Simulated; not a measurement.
Np4+, 89 electrons, occupied as [Hg] 5f3 6p5 7s1 (not the ground configuration). Method: scalar-relativistic Kohn-Sham, PBE, spin-polarised, spherical densities, finite nucleus; open shells are filled with parallel spins first (spin-orbit coupling, left out, can overturn this in heavy ions); Fermi nuclear charge, rms radius 5.7436 fm; computed with a radial shooting solver on a logarithmic mesh with Libxc functionals.

Normalised radial functions P(r) = r R(r), r in bohr:

```
   r/bohr * 6s up (the largest magnitude, 1.01, reaches the edge; | marks zero)
0.0008551                             | *
 0.001168                             | *
 0.001583                             | *
 0.002163                             |  *
 0.002931                             |  *
 0.004005                             |   *
 0.005471                             |   *
 0.007414                             |  *
  0.01013                             | *
  0.01373                             |*
  0.01875                           * |
  0.02562                         *   |
  0.03472                        *    |
  0.04744                         *   |
  0.06429                             |*
  0.08783                             |     *
     0.12                             |      *
   0.1626                            *|
   0.2222                   *         |
   0.3011                      *      |
   0.4113                             |       *
    0.562                             |              *
   0.7616                             *
     1.04       *                     |
     1.41  *                          |
    1.926             *               |
    2.632                        *    |
    3.567                            *|
    4.873                             *
    6.604                             *
    9.022                             *
```

6s up: eigenvalue -92.067 eV, 5 radial nodes at r = 0.0151, 0.0622, 0.160, 0.352, 0.761 bohr, <r> = 1.40 bohr, 90 % of the charge inside 1.97 bohr.

Time and hardware: the run behind this needed 0.44 s (wall time) on one thread of Arm Neoverse N1. The host was shared with other jobs.
